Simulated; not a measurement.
Values are calculated unless marked as measured or tabulated.
The nuclear charge of the mendelevium ion Md+ is varied continuously with 100 electrons held in [Rn] 5f13 7s1. Code: a radial shooting solver on a logarithmic mesh with Libxc functionals. Model: scalar-relativistic Kohn-Sham, PBEsol, spin-polarised, spherical densities, finite nucleus; open shells are filled with parallel spins first (spin-orbit coupling, left out, can overturn this in heavy ions); Fermi nuclear charge, rms radius 5.89 fm (estimated from 0.836 A^(1/3) + 0.57 fm). By the Hellmann-Feynman theorem dE/dZ = E(electron-nucleus)/Z, the electronic potential at the nucleus (averaged over a nucleus of fixed radius). The scalar-relativistic energy here is not variational (the density holds large components alone), so the two differ by a part that grows with Z.

Z,E (hartree),E(electron-nucleus)/Z (hartree),HOMO,e(HOMO) (eV),<r> HOMO (bohr)
100.5,-35140.1958,-901.113,5f,-5.523,1.132
100.6,-35231.8153,-902.748,5f,-6.751,1.121
100.7,-35323.6043,-904.384,7s,-7.817,3.585
100.8,-35415.5632,-906.022,7s,-8.545,3.526
100.9,-35507.6920,-907.661,7s,-9.290,3.469
101,-35599.9911,-909.303,7s,-10.052,3.416
101.1,-35692.4606,-910.947,7s,-10.829,3.365
101.2,-35785.1009,-912.593,7s,-11.622,3.317
101.3,-35877.9120,-914.241,7s,-12.430,3.272
101.4,-35970.8943,-915.891,7s,-13.252,3.228
101.5,-36064.0480,-917.543,7s,-14.089,3.186
101.6,-36157.3734,-919.198,7s,-14.939,3.147
101.7,-36250.8706,-920.855,7s,-15.803,3.109
101.8,-36344.5401,-922.514,7s,-16.680,3.072
101.9,-36438.3820,-924.176,7s,-17.570,3.037
102,-36532.3966,-925.841,7s,-18.473,3.003

The central difference of E at Z = 101 is -923.843 hartree, to compare with the third column; the second derivative is -17 hartree.

Timing: 16 timed runs behind this took 0.28 to 0.31 s of wall time each (median 0.29 s), on one thread (processor not recorded).
